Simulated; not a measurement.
The numbers below are computed, except where a source is named.
All-electron atom: Cf+ in [Rn] 5f10 7s1 (the NIST ground configuration).

Level of theory: scalar-relativistic Kohn-Sham, PBE, spin-unpolarised, spherical densities, finite nucleus; Fermi nuclear charge, rms radius 5.84 fm (estimated from 0.836 A^(1/3) + 0.57 fm) (a radial shooting solver on a logarithmic mesh with Libxc functionals).

Energy parts (eV):
part                       energy
total                  -895600.47
kinetic                1082575.69
electron-nucleus      -2293578.82
Hartree                 329816.78
exchange-correlation    -14414.12

Orbitals (lengths in bohr, moments of r in powers of bohr; r(90%) holds 90 % of the orbital's charge):
orbital  occ.  eigenvalue (eV)  r(90%)      <r^2>
1s          2        -135492.8  0.0231  0.0002180
2s          2        -25974.16  0.0815   0.003227
2p          6        -21074.45  0.0809   0.002991
3s          2        -6693.641   0.198    0.02069
3p          6        -5353.008   0.210    0.02278
3d         10        -4299.045   0.198    0.01908
4s          2        -1771.018   0.413    0.09418
4p          6        -1334.107   0.453     0.1119
4d         10        -932.8041   0.479     0.1211
4f         14        -521.8103   0.485     0.1158
5s          2        -407.9375   0.830     0.3883
5p          6        -268.8494   0.947     0.4993
5d         10        -133.0845    1.12     0.6789
6s          2         -62.7501    1.86      1.900
6p          6         -30.8151    2.40      3.091
5f         10         -10.7079    1.94      1.783
7s          1          -9.3333    5.21      14.45
6d          0          -6.4481    4.82      11.03
7p          0          -5.1241    7.28      28.22

The highest occupied level is 7s at -9.333 eV. For comparison, the ionisation energy in NIST's Atomic Spectra Database is 12.0 eV (semi-empirical). In exact Kohn-Sham theory the highest level is minus the ionisation energy, but local and semilocal functionals leave it too shallow, through self-interaction and a potential that decays too fast; potentials with the right tail come closer.

Beside tabulated values, note that spin-unpolarised runs miss the spin-polarisation part of the exchange energy of open shells, and scalar-relativistic runs lack spin-orbit coupling.

The calculation behind this took 0.15 s on one thread (processor not recorded).
